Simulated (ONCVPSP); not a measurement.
# Th: ONCV pseudisation with PBE, scalar-relativistic reference atom.

```
Element                 : thorium
Generator               : ONCVPSP 4.0.1
Type                    : optimised norm-conserving Vanderbilt (ONCV)
Functional              : PBE
Relativity              : scalar-relativistic
Frozen core             : [Xe] 4f14 5d10
Valence charge          : 12
Reference configuration : 6s2 6p6 6d2.5 7s1.5
Partial waves           : 6s+7s: rc 3.08 bohr, ncon 4, nbas 7, qcut 4.7 1/bohr, 2 projectors; 6p: rc 3.38 bohr, ncon 4, nbas 7, qcut 4.3 1/bohr, 2 projectors, debl 2.6 Ha; 6d: rc 5.02 bohr, ncon 4, nbas 9, qcut 3.6 1/bohr, 1 projector; f scattering state at 0.32 Ha: rc 5.32 bohr, ncon 5, nbas 8, qcut 2.5 1/bohr, 3 projectors, debl 3.5 Ha
Local potential         : polynomial inside 2.88 bohr (lpopt 5, dvloc0 0 Ha)
Core correction         : none
```

In the p channel the program set the typed energies aside and used -0.840, 0.050 Ha. In the f channel the program set the typed energies aside and used -0.121, 3.379, 6.879 Ha.

All-electron outer shells of the reference configuration (PBE, scalar-relativistic, ld1.x):

| shell | level (eV) | outermost node (bohr) | outermost maximum (bohr) |
| --- | --- | --- | --- |
| 6s | -45.35 | 0.81 | 1.42 |
| 6p | -22.85 | 0.93 | 1.67 |
| 7s | -4.21 | 1.82 | 3.53 |
| 6d | -2.79 | 1.13 | 2.43 |

What the tests gave:

- Cutoffs needed: 6.1 Ha and 8.1 Ha (the cutoffs (Ha) at which the residual kinetic energy of the hardest occupied pseudo-wave falls to 1 and 0.1 mHa per electron) The cutoffs count occupied waves only; projector 3 of the f channel, the hardest unoccupied one, needs 18 Ha at the loose tolerance.
- Ghost test: no bound ghost flagged; GHOST(+) flagged for f at 167.8 eV, f at 399.7 eV
- Largest excitation error: -23 meV (all-electron minus pseudo) for 6s2 6p6 6d2 7s0, out of 4 test configurations

Generation and tests took about 7 s on one core of a shared server CPU.
